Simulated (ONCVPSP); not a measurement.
## Ra: one change to an ONCV potential, before and after

* Element: radium (Ra)
* Generator: ONCVPSP 4.0.1
* Type: optimised norm-conserving Vanderbilt (ONCV)
* Functional: LDA (Perdew-Zunger)
* Relativity: scalar-relativistic
* Frozen core: [Xe] 4f14 5d10
* Valence charge: 10
* Reference configuration: 6s2 6p6 7s2
* Partial waves: 6s+7s: rc 2.95 bohr, ncon 5, nbas 9, qcut 4.5 1/bohr, 2 projectors; 6p: rc 2.10 bohr, ncon 3, nbas 7, qcut 4.5 1/bohr, 2 projectors, debl 3.1 Ha; d scattering state at 0.13 Ha: rc 3.05 bohr, ncon 4, nbas 8, qcut 3.7 1/bohr, 2 projectors, debl 1.1 Ha
* Local potential: polynomial inside 1.65 bohr (lpopt 5, dvloc0 0 Ha)
* Core correction: Teter function, fcfact 5.75, rcfact 1.55

In the d channel the program set the typed energies aside and used 0.050, 1.150 Ha.

All-electron outer shells of the reference configuration (LDA (Perdew-Zunger), scalar-relativistic, ld1.x):

```tsv
shell	level (eV)	outermost node (bohr)	outermost maximum (bohr)
6s	-35.18	0.86	1.51
6p	-16.70	0.98	1.84
7s	-3.42	1.99	4.00
```

Change: reference 6s2 6p6 7s1 7p1; wave 6p: rc 2.10 bohr, ncon 3, nbas 7, qcut 4.5 1/bohr, 2 projectors, debl 3.1 Ha becomes 6p+7p: rc 2.10 bohr, ncon 3, nbas 7, qcut 4.5 1/bohr, 2 projectors.

Cutoffs: the cutoffs (Ha) at which the residual kinetic energy of the hardest occupied pseudo-wave falls to 1 and 0.1 mHa per electron; they do not see the model core or the augmentation charge, which bear on the density cutoff. Errors are all-electron minus pseudo energies relative to the spin-unpolarised reference configuration.

Q: What does the change do?

A: The potential gets neither clearly harder nor softer (8.6 Ha and 17 Ha → 8.7 Ha and 17 Ha); both files keep a bound ghost (s); the range in which the p phases agree narrows (upper end 3.3 → 2.2).

```csv
quantity,base,changed
"cutoff, loose",8.6 Ha,8.7 Ha
"cutoff, tight",17 Ha,17 Ha
loose cutoff by channel,"s 7.0 Ha, p 8.6 Ha","s 7.0 Ha, p 8.7 Ha"
bound ghosts,s,s
GHOST(+) flags under 300 eV,p at 109.8 eV,p at 73.7 eV
"largest error over its own tests, meV",-9.9,-5.8
s: phases at 2.99 bohr within 0.05 rad from the reference energy up to (Ha; the scan ends near 5),3.1,3.1
p: phases at 2.14 bohr within 0.05 rad from the reference energy up to (Ha; the scan ends near 5),3.3,2.2
d: phases at 3.10 bohr within 0.05 rad from the reference energy up to (Ha; the scan ends near 5),n/a,2.9
"rms error of d²Exc/dni dnj with the model core, mHa",1.97,1.48
```

 A true bound ghost makes a file unfit for plane-wave use even where its test errors are small: the radial tests pick states by their node count and pass the ghost by.

Run times: of two timed runs behind this, the shorter took 4.4 s of wall time and the longer 4.5 s, on one thread (processor not recorded).
